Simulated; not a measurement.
An input meant for C4H2Na2⁺, that is (NaCCH)2 ring with one electron fewer (charge 1, doublet; atoms displaced at random, 0.08 Å in each coordinate).

```yaml
crystal:
  periodic: [false, false, false]
  atoms:
    - {symbol: Na, position_ang: [0.749136, -1.125366, -0.753647]}
    - {symbol: C, position_ang: [1.510654, 0.428496, 0.945860]}
    - {symbol: C, position_ang: [1.649083, 1.375578, 1.595637]}
    - {symbol: Na, position_ang: [-0.963667, 1.177171, 0.745683]}
    - {symbol: C, position_ang: [-1.986184, -1.320506, -1.327542]}
    - {symbol: C, position_ang: [-1.986184, -1.370506, -1.627542]}
    - {symbol: H, position_ang: [2.151025, 2.157441, 2.403012]}
    - {symbol: H, position_ang: [-2.098496, -2.039994, -2.298837]}
basis:
  gaussian: {orbitals: cc-pVDZ, nuclear_model: gaussian}
total_charge: 1
magnetization: {spin_polarized: true, initial_magnetization: 1}
hamiltonian: {xc: {name: r2SCAN0}, dispersion: d4}
scf: {omitted_lower_state_checks: [starts]}
output: {forces: true}
```

```sh
$ dft run in.yaml --threads 4 --pin off --events-out ev --progress --plain --max-ram 3916MiB
```

Shortened log:

```
Functional definition: r2SCAN0
953 factors; integrals over basis functions are off by at most 7.9e-4 eV
mean field evaluation 1: about -12540.5278 eV, gradient 5.3e1 eV
mean field evaluation 2: about -12524.7645 eV, gradient 6.8e1 eV
mean field evaluation 4: about -12557.2465 eV, gradient 4.4e0 eV
mean field evaluation 8: about -12558.0954 eV, gradient 9.3e-1 eV
mean field evaluation 16: about -12558.1037 eV, gradient 4.1e-3 eV
a density is far from that of the atoms, so the factors are made again for it
1028 factors; integrals over basis functions are off by at most 7.6e-4 eV
mean field evaluation 32: about -12558.1037 eV, gradient 1.0e-5 eV
mean field -12558.10374494 eV, -461.5018004380 hartree, gradient 1.0e-5 eV, S^2 0.752839; 0 other end points of the search recorded, 0 dependent functions left out
reference -12558.10379590 eV, -461.5018023109 hartree; 24, 23 occupied and 78, 79 virtual orbitals, 1028 factors
Total energy: -12558.14267590 eV, -461.5032311244 hartree
Atom 0 at     0.749136    -1.125366    -0.753647 Å, force     0.853886     0.010455     0.456952 eV/Å
Atom 1 at     1.510654     0.428496     0.945860 Å, force    -2.437951    -8.224128    -6.423702 eV/Å
Atom 2 at     1.649083     1.375578     1.595637 Å, force     3.388717    10.498967     8.620915 eV/Å
Atom 3 at    -0.963667     1.177171     0.745683 Å, force     0.412737     0.027674     0.271677 eV/Å
Atom 4 at    -1.986184    -1.320506    -1.327542 Å, force     1.831745   526.785598  3125.903336 eV/Å
Atom 5 at    -1.986184    -1.370506    -1.627542 Å, force    -1.506981  -522.879553 -3119.744172 eV/Å
Atom 6 at     2.151025     2.157441     2.403012 Å, force    -1.870875    -2.363125    -2.727581 eV/Å
Atom 7 at    -2.098496    -2.039994    -2.298837 Å, force    -0.671278    -3.855887    -6.357424 eV/Å
Dipole moment:    -1.646811    -0.427652    -1.064358 e Å
Checks for a lower state left out: starts
```

(1) Something in this input is off. What?

## Answers

(1) One atom was put on top of another. The run converged. The result belongs to that input, not to the species as meant.

Time and hardware: the run behind this (8 atoms in its input) needed 19 s of wall time on 4 threads of Intel Xeon at 2.5 GHz. The host was shared, so the time is rough. The program was a development build.
